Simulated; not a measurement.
One change: `[CH3][Ga]([F])[SH]` becomes `C[O][Ga]([CH3])[SH]`.

PBE0-D4/def2-TZVP geometries, multiplicity 1. Each molecule was computed in one conformer, which needn't be the lowest.

Scalar relativity is left out up to krypton.

| property | `[CH3][Ga]([F])[SH]` |
| --- | --- |
| size of the dipole moment (ωB97M-V/def2-TZVPP) / D | 3.34 |
| HOMO–LUMO gap (B3LYP/def2-TZVPP) / eV | 6.63 |
| LUMO energy (PBE0/def2-TZVPP) / eV | -0.71 |
| size of the dipole moment (PBE/def2-TZVPP) / D | 3.27 |
| LUMO energy (B3LYP/def2-TZVPP) / eV | -0.98 |
| LUMO energy (PBE/def2-TZVPP) / eV | -1.49 |

(1) Give the same properties after the change, and the shifts. (Best estimate.)

## Answers

(1) The calculation gave: 
```csv
property,`C[O][Ga]([CH3])[SH]`,shift
size of the dipole moment (ωB97M-V/def2-TZVPP) / D,2.19,-1.15
HOMO–LUMO gap (B3LYP/def2-TZVPP) / eV,6.47,-0.16
LUMO energy (PBE0/def2-TZVPP) / eV,-0.37,0.34
size of the dipole moment (PBE/def2-TZVPP) / D,2.08,-1.19
LUMO energy (B3LYP/def2-TZVPP) / eV,-0.63,0.35
LUMO energy (PBE/def2-TZVPP) / eV,-1.15,0.34
```

With PBE0 the HOMO rises by 0.52 eV and the LUMO rises by 0.34 eV, so the gap narrows by about 0.18 eV. PBE moves the HOMO by 0.62 eV and ωB97M-V by 0.50 eV. The zero-point energy changes by 103.8 kJ/mol with +12 modes. Dipoles are sizes alone; their direction can turn.

B3LYP here is the variant with VWN-RPA as its local correlation; programs differ in this.

Positive LUMOs are unbound, so they and the gaps depend on the basis.

Wall-clock times of runs on species here (8 to 12 atoms): PBE0-D4/def2-TZVPP single point (2 runs), 2.4 to 18 s each on 2 to 4 threads, plus one NVIDIA H100 GPU for one of the runs; PBE0-D4/def2-TZVP vibrational analysis (2 runs), 93 s to 3.4 min each on 2 to 4 threads, plus one NVIDIA H100 GPU for one of the runs. The processor was Arm Neoverse V1 (where recorded). Some hosts and some GPUs were shared, so the times are rough. The program was a development build.
